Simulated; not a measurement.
Problem. Charge is removed step by step from the 4s1/2 level of Tm26+, starting from [Kr] 4d7. Calculated with a radial shooting solver on a logarithmic mesh with Libxc functionals: Dirac Kohn-Sham, LDA (Slater exchange, Perdew-Wang correlation), spin-unpolarised, spherical densities, finite nucleus; open shells fill j = l - 1/2 first; Fermi nuclear charge, rms radius 5.2256 fm. At the starting occupation the eigenvalue is -1229.9 eV. Estimate the energy to remove one whole electron from this level, the eigenvalue at the end, and how far E(n) bends from a straight line.

Solution. Delta-SCF 1253.8 eV; final eigenvalue -1277.8 eV; the deviation from the straight line is -5.988 eV at 0.5 electron removed, the largest on the grid computed. Slater's transition state (half an electron removed) gives 1253.8 eV. Integrating minus the eigenvalue over the occupation (Janak's theorem) gives 1253.8 eV. The mean slope of the eigenvalue, de/dn, is 47.9 eV per electron.

Cost: 5 timed runs behind this needed 0.12 s of wall time each, on one thread (processor not recorded).
